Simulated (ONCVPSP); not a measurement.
**PBE ONCV dataset for osmium (Os), scalar-relativistic all-electron reference.**

Input for ONCVPSP 4.0.1:

```
# ATOM AND REFERENCE CONFIGURATION
# atsym  z   nc   nv     iexc    psfile
  Os 76.00    9    5        4      upf
#
#   n    l    f
    1    0    2.00
    2    0    2.00
    2    1    6.00
    3    0    2.00
    3    1    6.00
    3    2   10.00
    4    0    2.00
    4    1    6.00
    4    2   10.00
    4    3   14.00
    5    0    2.00
    5    1    6.00
    5    2    6.00
    6    0    2.00
#
# PSEUDOPOTENTIAL AND OPTIMIZATION
# lmax
    3
#
#   l,   rc,      ep,       ncon, nbas, qcut
    0    1.55    0.00    4    8    9.70
    1    1.95    0.00    5    9    7.90
    2    2.60    0.00    3    8    4.80
    3    0.95    0.00    3    8   18.20
#
# LOCAL POTENTIAL
# lloc, lpopt,  rc(5),   dvloc0
    4    3    0.90    2.00
#
# VANDERBILT-KLEINMAN-BYLANDER PROJECTORs
# l, nproj, debl
    0    3    3.00
    1    2    1.60
    2    2    2.00
    3    2    2.30
#
# MODEL CORE CHARGE
# icmod, fcfact, rcfact
    0    0.00    0.00
#
# LOG DERIVATIVE ANALYSIS
# epsh1, epsh2, depsh
   -5.00    5.00    0.04
#
# OUTPUT GRID
# rlmax, drl
    6.00    0.01
#
# TEST CONFIGURATIONS
# ncnf
    4
# nvcnf
#   n    l    f
    5
    4    3   14.00
    5    0    2.00
    5    1    6.00
    5    2    6.00
    6    0    1.00
#
    5
    4    3   14.00
    5    0    2.00
    5    1    6.00
    5    2    6.00
    6    0    0.00
#
    5
    4    3   14.00
    5    0    2.00
    5    1    6.00
    5    2    5.00
    6    0    0.00
#
    6
    4    3   14.00
    5    0    2.00
    5    1    6.00
    5    2    5.00
    6    0    2.00
    6    1    1.00
#
```

Command:

```bash
oncvpsp.x < Os.dat > Os.out
```

Resulting log (shortened: citation, most of the input echo, consistency checks and plot data are left out):

```
ONCVPSP  (Optimized Norm-Conservinng Vanderbilt PSeudopotential)
scalar-relativistic version 4.0.1

#   n    l    f        energy (Ha)
    1    0    2.00    -2.7150734E+03
    2    0    2.00    -4.7284937E+02
    2    1    6.00    -4.1167993E+02
    3    0    2.00    -1.1003926E+02
    3    1    6.00    -9.2081844E+01
    3    2   10.00    -7.2038625E+01
    4    0    2.00    -2.3222497E+01
    4    1    6.00    -1.7333919E+01
    4    2   10.00    -1.0027450E+01
    4    3   14.00    -1.9101812E+00
    5    0    2.00    -3.3644808E+00
    5    1    6.00    -1.8683286E+00
    5    2    6.00    -2.2987448E-01
    6    0    2.00    -2.2589415E-01

Reference configufation results
  iterations    27
  all-electron total energy (Ha)   -1.72538533D+04

Begin loop to  construct optimized pseudo wave functions
and semi-local pseudopoentials for all angular momenta

   Wellstate for l =  0  n =  8
     eigenvalue =   2.7741
     asymptotic potential =   3.2741
     half-point radius =  3.6943

Calculating optimized projector #   1

 for l=   0

    Fraction of norm inside rc  0.936849
    Optimizing pswf for qcut=   9.69 a_B^-1,  ecut=  46.97 Ha
    Residual kinetic energy error=  6.25D-08 Ha

    Energy error per electron        Cutoff
         Ha          eV             Ha
         0.01000     0.27211       23.32
         0.00100     0.02721       29.44
         0.00010     0.00272       34.61
         0.00001     0.00027       38.68

Calculating optimized projector #   2

 for l=   0

    Fraction of norm inside rc  0.055433
    Optimizing pswf for qcut=   9.69 a_B^-1,  ecut=  46.97 Ha
    Residual kinetic energy error=  3.55D-08 Ha

    Energy error per electron        Cutoff
         Ha          eV             Ha
         0.01000     0.27211       19.20
         0.00100     0.02721       26.84
         0.00010     0.00272       33.06
         0.00001     0.00027       37.89

Calculating optimized projector #   3

 for l=   0

    Fraction of norm inside rc  0.070644
    Optimizing pswf for qcut=   9.69 a_B^-1,  ecut=  46.97 Ha
    Residual kinetic energy error=  2.45D-07 Ha

    Energy error per electron        Cutoff
         Ha          eV             Ha
         0.01000     0.27211       22.62
         0.00100     0.02721       30.05
         0.00010     0.00272       36.09
         0.00001     0.00027       41.03

WARNING wellstate: negative energy specified for n= 6 l=  1
WARNING scattering state with energy  0.25000000
WARNING will be used for the first projector

   Wellstate for l =  1  n =  6
     eigenvalue =   0.2500
     asymptotic potential =   0.7500
     half-point radius =  3.3536

Calculating optimized projector #   1

 for l=   1

    Fraction of norm inside rc  0.956931
    Optimizing pswf for qcut=   7.91 a_B^-1,  ecut=  31.29 Ha
    Residual kinetic energy error=  7.76D-07 Ha

    Energy error per electron        Cutoff
         Ha          eV             Ha
         0.01000     0.27211        9.74
         0.00100     0.02721       13.55
         0.00010     0.00272       23.17
         0.00001     0.00027       27.23

Calculating optimized projector #   2

 for l=   1

    Fraction of norm inside rc  0.133491
    Optimizing pswf for qcut=   7.91 a_B^-1,  ecut=  31.29 Ha
    Residual kinetic energy error=  1.06D-06 Ha

    Energy error per electron        Cutoff
         Ha          eV             Ha
         0.01000     0.27211        8.65
         0.00100     0.02721       12.13
         0.00010     0.00272       23.06
         0.00001     0.00027       27.66

   Wellstate for l =  2  n =  7
     eigenvalue =   1.7701
     asymptotic potential =   2.2701
     half-point radius =  4.2782

Calculating optimized projector #   1

 for l=   2

    Fraction of norm inside rc  0.852771
    Optimizing pswf for qcut=   4.80 a_B^-1,  ecut=  11.50 Ha
    Residual kinetic energy error=  7.84D-05 Ha

    Energy error per electron        Cutoff
         Ha          eV             Ha
         0.01000     0.27211        8.09
         0.00100     0.02721        9.78
         0.00010     0.00272       11.96
         0.00001     0.00027       38.90

Calculating optimized projector #   2

 for l=   2

    Fraction of norm inside rc  0.278836
    Optimizing pswf for qcut=   4.80 a_B^-1,  ecut=  11.50 Ha
    Residual kinetic energy error=  1.37D-03 Ha

    Energy error per electron        Cutoff
         Ha          eV             Ha
         0.01000     0.27211        9.62
         0.00100     0.02721       12.13
         0.00010     0.00272       42.07
         0.00001     0.00027       65.16

   Wellstate for l =  3  n =  5
     eigenvalue =   0.3898
     asymptotic potential =   0.8898
     half-point radius =  7.9263

Calculating optimized projector #   1

 for l=   3

    Fraction of norm inside rc  0.916209
    Optimizing pswf for qcut=  18.21 a_B^-1,  ecut= 165.79 Ha
    Residual kinetic energy error=  1.26D-05 Ha

    Energy error per electron        Cutoff
         Ha          eV             Ha
         0.01000     0.27211      127.89
         0.00100     0.02721      143.08
         0.00010     0.00272      154.46
         0.00001     0.00027      180.80

Calculating optimized projector #   2

 for l=   3

    Fraction of norm inside rc  0.000937
    Optimizing pswf for qcut=  18.21 a_B^-1,  ecut= 165.79 Ha
    Residual kinetic energy error=  7.45D-08 Ha

    Energy error per electron        Cutoff
         Ha          eV             Ha
         0.01000     0.27211       59.76
         0.00100     0.02721       95.39
         0.00010     0.00272      120.09
         0.00001     0.00027      138.80

Construct Vanderbilt / Kleinmman-Bylander projectors

B matrix Hermiticity error, ll=   0
   1   2    4.8261E-04
   1   3    9.3225E-04
   2   3   -1.6385E-04

  Orthonormal projector coefficients  2.2132E+01  3.8959E+00  3.3441E-01

B matrix Hermiticity error, ll=   1
   1   2    3.2411E-04

  Orthonormal projector coefficients  1.1283E+01  1.4554E+00

B matrix Hermiticity error, ll=   2
   1   2   -1.8777E-04

  Orthonormal projector coefficients  8.6741E+00 -8.9119E-01

B matrix Hermiticity error, ll=   3
   1   2    1.0490E-04

  Orthonormal projector coefficients -3.6947E+01 -1.1332E+01

Pseudoatom total energy -427.545538

Diagnostic tests using Vanderbilt-Kleinman-Bylander pseudopotentials
  1 or more projectors used as specified by nproj input data

   l    rcore       rmatch      e in        delta e   norm test  slope test

   0   1.5516028   1.5987128  -3.3644808   0.0000043   1.0002567   1.0002489
   0   1.5516028   1.5987128  -0.2258941   0.0000064   1.0000559   1.0000477
   0   1.5516028   1.5987128   2.7741058   0.0000884   1.0004157   1.0004157

   1   1.9593038   2.0187925  -1.8683286   0.0000014   1.0001740   1.0001705
   1   1.9593038   2.0187925   0.2500000   0.0000139   1.0002225   1.0002225

   2   2.6109879   2.6902632  -0.2298745  -0.0000461   0.9999826   0.9998848
   2   2.6109879   2.6902632   1.7701255  -0.0001707   1.0001128   1.0001128

   3   0.9500493   0.9788948  -1.9101812  -0.0000886   1.0005604   1.0005819
   3   0.9500493   0.9788948   0.3898188   0.0000451   1.0008751   1.0008751

 Testing for bound ghosts
   n   l    E NL Schr. Eq   E Basis Diag.   E Cutoff

   1   0       -3.364477       -3.364475    145.70
   2   0       -0.225888       -0.159475    145.70

   2   1       -1.868327       -1.868325    103.53

   3   2       -0.229921       -0.229755     50.66

   4   3       -1.910270       -1.909906    431.80

 Testing for highly-localized positive-energy ghosts
       l    <radius>/rc     E Basis Diag.   E Cutoff

       0        0.166262        7.073810    145.70  WARNING - GHOST(+)

       2        0.674413        9.798210     50.66  WARNING - GHOST(+)

Test configuration 0

   n   l     f        eae           eps        diff
   1   0  2.0000-2715.07338289
   2   0  2.0000 -472.84936549
   2   1  6.0000 -411.67992553
   3   0  2.0000 -110.03926245
   3   1  6.0000  -92.08184394
   3   2 10.0000  -72.03862519
   4   0  2.0000  -23.22249729
   4   1  6.0000  -17.33391857
   4   2 10.0000  -10.02745036
   4   3 14.0000   -1.91018119   -1.91026982   -8.86D-05
   5   0  2.0000   -3.36448080   -3.36447652    4.28D-06
   5   1  6.0000   -1.86832863   -1.86832727    1.36D-06
   5   2  6.0000   -0.22987448   -0.22992060   -4.61D-05
   6   0  2.0000   -0.22589415   -0.22588772    6.43D-06

    Total energies and differences
      AE_ref= -1.72538533D+04  AE_tst= -1.72538533D+04  dif=  0.00D+00
      PS_ref= -4.27545538D+02  PS_tst= -4.27545538D+02  dif=  3.96D-10
      PSP excitation error= -3.96D-10

Test configuration 1

   n   l     f        eae           eps        diff
   1   0  2.0000-2715.37036965
   2   0  2.0000 -473.14411200
   2   1  6.0000 -411.97472877
   3   0  2.0000 -110.33436812
   3   1  6.0000  -92.37695357
   3   2 10.0000  -72.33356469
   4   0  2.0000  -23.51781572
   4   1  6.0000  -17.62919982
   4   2 10.0000  -10.32261326
   4   3 14.0000   -2.20533468   -2.21014666   -4.81D-03
   5   0  2.0000   -3.66027807   -3.66255484   -2.28D-03
   5   1  6.0000   -2.16520566   -2.16685390   -1.65D-03
   5   2  6.0000   -0.51959560   -0.52051594   -9.20D-04
   6   0  1.0000   -0.48294298   -0.48305672   -1.14D-04

    Total energies and differences
      AE_ref= -1.72538533D+04  AE_tst= -1.72535014D+04  dif=  3.52D-01
      PS_ref= -4.27545538D+02  PS_tst= -4.27193444D+02  dif=  3.52D-01
      PSP excitation error= -1.35D-04

Test configuration 2

   n   l     f        eae           eps        diff
   1   0  2.0000-2715.70820885
   2   0  2.0000 -473.47894437
   2   1  6.0000 -412.30964734
   3   0  2.0000 -110.66934890
   3   1  6.0000  -92.71194032
   3   2 10.0000  -72.66837248
   4   0  2.0000  -23.85293710
   4   1  6.0000  -17.96426499
   4   2 10.0000  -10.65750964
   4   3 14.0000   -2.54008427   -2.55129741   -1.12D-02
   5   0  2.0000   -3.99490762   -4.00069680   -5.79D-03
   5   1  6.0000   -2.50006319   -2.50449666   -4.43D-03
   5   2  6.0000   -0.84242710   -0.84478495   -2.36D-03

    Total energies and differences
      AE_ref= -1.72538533D+04  AE_tst= -1.72528797D+04  dif=  9.74D-01
      PS_ref= -4.27545538D+02  PS_tst= -4.26571060D+02  dif=  9.74D-01
      PSP excitation error= -9.11D-04

Test configuration 3

   n   l     f        eae           eps        diff
   1   0  2.0000-2716.21560750
   2   0  2.0000 -473.98818263
   2   1  6.0000 -412.81890238
   3   0  2.0000 -111.17600786
   3   1  6.0000  -93.21860051
   3   2 10.0000  -73.17551167
   4   0  2.0000  -24.35850478
   4   1  6.0000  -18.46982775
   4   2 10.0000  -11.16310435
   4   3 14.0000   -3.04472012   -3.04394104    7.79D-04
   5   0  2.0000   -4.49186805   -4.49099230    8.76D-04
   5   1  6.0000   -2.98701657   -2.98659995    4.17D-04
   5   2  5.0000   -1.28566109   -1.28176685    3.89D-03

    Total energies and differences
      AE_ref= -1.72538533D+04  AE_tst= -1.72518196D+04  dif=  2.03D+00
      PS_ref= -4.27545538D+02  PS_tst= -4.25511041D+02  dif=  2.03D+00
      PSP excitation error= -8.26D-04

Test configuration 4

   n   l     f        eae           eps        diff
   1   0  2.0000-2715.23995316
   2   0  2.0000 -473.01958626
   2   1  6.0000 -411.85001310
   3   0  2.0000 -110.20822124
   3   1  6.0000  -92.25078975
   3   2 10.0000  -72.20797223
   4   0  2.0000  -23.39095486
   4   1  6.0000  -17.50242451
   4   2 10.0000  -10.19611767
   4   3 14.0000   -2.07845192   -2.06644415    1.20D-02
   5   0  2.0000   -3.52864118   -3.52224806    6.39D-03
   5   1  6.0000   -2.02542109   -2.02074981    4.67D-03
   5   2  5.0000   -0.35460265   -0.35032431    4.28D-03
   6   0  2.0000   -0.29762269   -0.29795415   -3.31D-04
   6   1  1.0000   -0.08841635   -0.08866306   -2.47D-04

    Total energies and differences
      AE_ref= -1.72538533D+04  AE_tst= -1.72536290D+04  dif=  2.24D-01
      PS_ref= -4.27545538D+02  PS_tst= -4.27323219D+02  dif=  2.22D-01
      PSP excitation error=  2.03D-03
```

The run took about 9.7 s on one core of a shared server CPU.
